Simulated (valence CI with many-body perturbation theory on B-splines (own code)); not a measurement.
The numbers below are computed, except where a source is named.
## Hyperfine factors and g values of Th76+

Level of theory: valence CI with perturbative core correlation (CI+MBPT): four valence electrons over a frozen Dirac-Fock core [Ne], a basis of 11 s, 11 p, 9 d, 7 f, 5 g, 2 h, 1 i functions for each j, with the one-electron correlation potential Σ1, the two-electron term Σ2, the three-electron term Σ3, Breit, model QED; selected CI, second order for the rest (own B-spline code, finite nucleus).

No measured spectrum was set against this ion. As an estimate, large intervals hold to a few tenths of a per cent, small ones and those within an open d or f shell to about a per cent.

A/g_I is the dipole constant over the nuclear g factor μ/I (μ in nuclear magnetons, uniformly magnetised nucleus), B/Q the quadrupole constant per barn. Both hold the static response of the core; the bare values leave it out. Large factors of s and p1/2 electrons are usually good to 5 to 10 %; those of open d and f shells near neutrality can be off by tens of per cent, and small factors of p3/2, d and f electrons come from cancelling terms and can be off by a factor of two or in sign, in half-filled shells by more. B is blank for J = 1/2, where it vanishes, and for nearly pure S terms. Energies count from the lowest level. Levels with J = 0 are left out.

Levels are named by their leading jj configuration (3d3/2^4 stands for four electrons in 3d with j = 3/2), which in mixed levels can hold well under half, so a name can repeat and another be missing. Letters in brackets count levels of one name in rising energy.

```tsv
Level	E (× 10³ cm⁻¹)	g	A/g_I (MHz)	A/g_I bare	B/Q (MHz/b)	B/Q bare
(3s^2 3p1/2 3p3/2) J=1	7424.9	1.482	-858000	-839000	455000	450000
(3s^2 3p1/2 3p3/2) J=2	7515.9	1.148	1720000	1690000	872000	863000
(3s 3p1/2^2 3p3/2) J=2	9324.2	1.490	4170000	4110000	868000	859000
(3s 3p1/2^2 3p3/2) J=1	9576.4	1.041	-2840000	-2780000	410000	406000
(3s^2 3p1/2 3d3/2) J=2	9700.1	0.749	1600000	1580000	189000	193000
(3s^2 3p1/2 3d3/2) J=1	10206	0.895	-1670000	-1630000	176000	177000
(3s^2 3p1/2 3d5/2) J=2	11529	1.273	-767000	-748000	140000	142000
(3s^2 3p1/2 3d5/2) J=3	11551	1.093	1000000	995000	154000	157000
(3s 3p1/2^2 3d3/2) J=1	11647	0.457	-3640000	-3560000	80500	82500
(3s 3p1/2^2 3d3/2) J=2	11727	1.099	4080000	4010000	157000	161000
(3s 3p1/2^2 3d5/2) J=3	13429	1.325	2690000	2650000	149000	152000
(3s 3p1/2^2 3d5/2) J=2	13576	1.031	-2490000	-2440000	121000	124000
(3s^2 3p3/2^2) J=2	15021	1.308	438000	436000	37000	36600
(3s 3p1/2 3p3/2^2) J=2 [a]	16630	1.518	2470000	2440000	104000	103000
(3s 3p1/2 3p3/2^2) J=3	16834	1.303	3680000	3620000	38100	37800
(3s 3p1/2 3p3/2^2) J=2 [b]	17068	1.091	519000	517000	-17900	-17500
(3s 3p1/2 3p3/2^2) J=1 [a]	17092	1.249	2410000	2370000	-589000	-583000
(3s 3p1/2 3p3/2^2) J=1 [b]	17228	1.320	3220000	3170000	516000	511000
(3s^2 3p3/2 3d3/2) J=3	17514	1.064	454000	454000	1020000	1020000
(3s^2 3p3/2 3d3/2) J=1	17606	1.118	590000	587000	-461000	-458000
(3s^2 3p3/2 3d3/2) J=2	17616	1.050	-104000	-92800	-52900	-52300
(3s 3p1/2 3p3/2 3d3/2) J=2 [a]	18779	1.111	973000	964000	-50100	-49600
(3s 3p1/2 3p3/2 3d3/2) J=1 [a]	18857	1.099	1380000	1370000	-411000	-409000
(3s^2 3p3/2 3d5/2) J=4	18887	1.230	219000	222000	1100000	1090000
(3s 3p1/2 3p3/2 3d3/2) J=3 [a]	18917	1.109	2360000	2330000	350000	348000
(3s^2 3p3/2 3d5/2) J=2	18998	1.207	135000	139000	-590000	-583000
(3p1/2^2 3p3/2^2) J=2	19046	1.227	1700000	1670000	-52400	-52900
(3s 3p1/2 3p3/2 3d3/2) J=4	19100	1.130	2890000	2850000	955000	950000
(3s^2 3p3/2 3d5/2) J=3	19203	1.205	235000	237000	-71200	-67300
(3s 3p1/2 3p3/2 3d3/2) J=2 [b]	19234	0.905	1920000	1890000	-321000	-316000
(3s^2 3p3/2 3d5/2) J=1	19319	1.068	-84300	-75300	147000	146000
(3s 3p1/2 3p3/2 3d3/2) J=3 [b]	19322	1.186	2250000	2220000	751000	745000
(3s 3p1/2 3p3/2 3d3/2) J=1 [b]	19370	1.569	5990000	5890000	319000	317000
(3s 3p1/2 3p3/2 3d3/2) J=3 [c]	19404	0.984	624000	622000	764000	761000
```

(1) Take the isotope of mass number 229, with I = 5/2, μ = 0.46 μN and Q = 3.11 b. What is the hyperfine structure of (3s 3p1/2^2 3p3/2) J=1?

Results:

(1) From the table A = -523000 MHz, B = 1270000 MHz. Shifts from the centre of gravity in MHz: F = 3/2: 2720000, F = 5/2: -493000, F = 7/2: -990000.

Timing: the calculation behind this took 3.4 min on one thread of Arm Neoverse V1. The host was shared with other jobs, which can slow a run.
